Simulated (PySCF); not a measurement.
## Dipole moment and polarisability of `C=[CH][Ga]1[CH2]CC[CH2]1`

Species: C6H11Ga.
Numbering: `[CH2:1]=[CH:2][Ga:3]1[CH2:4][CH2:5][CH2:6][CH2:7]1` (hydrogens: H8, H9 on C1; H10 on C2; H11, H12 on C4; H13, H14 on C5; H15, H16 on C6; H17, H18 on C7)

Geometry (GFN2-xTB, Å), atoms numbered from 1 in this order:
```
atom  x, y, z in Å
C1     3.1251    1.5658    0.1395
C2     2.7302    0.4355   -0.4366
Ga3    0.7429   -0.0405   -0.4348
C4    -0.8889    0.9810    0.3023
C5    -2.0055    0.1677   -0.3666
C6    -1.6836   -1.3402   -0.3389
C7    -0.3822   -1.6404   -1.0956
H8     2.4112    2.2384    0.6021
H9     4.1602    1.8836    0.1816
H10    3.4802   -0.2125   -0.8899
H11   -0.9719    2.0405    0.0439
H12   -0.9777    0.9087    1.3925
H13   -2.1027    0.4785   -1.4126
H14   -2.9689    0.3373    0.1232
H15   -1.5732   -1.6457    0.7076
H16   -2.5255   -1.8950   -0.7629
H17   -0.5647   -1.6149   -2.1761
H18   -0.0137   -2.6416   -0.8553
```

Level: PBE0/def2-SVPD (PySCF), static field, nuclei fixed, core orbitals frozen in the response. The polarisability tensor in these axes (au):

```
x   123.84  15.20   1.70
y    15.20 100.54  11.41
z     1.70  11.41  78.95
```

Problem. What are the eigenvalues, a third of the trace, and Δα (Δα² = ½Σ(αi − αj)² over the three pairs)?

Solution. Principal values 73.58, 97.56 and 132.19 au; mean 101.11 au = 14.98 Å³ = 16.67 × 10⁻⁴⁰ C²·m²/J; Δα = 51.04 au (50 % of the mean).

Problem. What is the dipole moment, and where does it point?

Solution. (0.45, 0.18, 0.03) D, 0.48 D in size, pointing from the negative to the positive side. Measured along this direction, the outermost atoms are H16 at the negative end and H9 at the positive end.

Problem. What are the principal values of the traceless quadrupole moment, Θ = ½Σq(3rr − r²1), about the centre of nuclear charge?

Solution. -1.16, -0.04, 1.21 D·Å. The values depend on the origin, since the dipole doesn't vanish. The electronic extent ⟨r²⟩ about the same centre is 1247 bohr², a root-mean-square distance of 2.12 Å for the 78 electrons.

Problem. Along which axes do the principal values lie, and how far do the nuclei extend along each?

Solution. Largest value along (0.88, 0.47, 0.13), where the nuclei span 7.74 Å; middle along (-0.47, 0.77, 0.43), 4.44 Å; least along (0.10, -0.44, 0.89), 2.88 Å. The response follows the extents in order.

Problem. In a dilute gas of rigid molecules at 500 K, how does the orientational term μ²/3kT compare with the electronic polarisability?

Solution. In Gaussian units μ²/3kT = 1.13 Å³ against 14.98 Å³, a ratio of 0.08; the Debye molar polarisation (4π/3)N_A(α + μ²/3kT) is 40.6 cm³/mol, leaving out the vibrational part.

Isolated species at its GFN2-xTB geometry (one conformer only). The calculation is non-relativistic, for gallium too.

Time and hardware: the TDDFT PBE0/def2-SVPD run behind this (18 atoms in its input) took 2.2 min on one thread (processor not recorded).
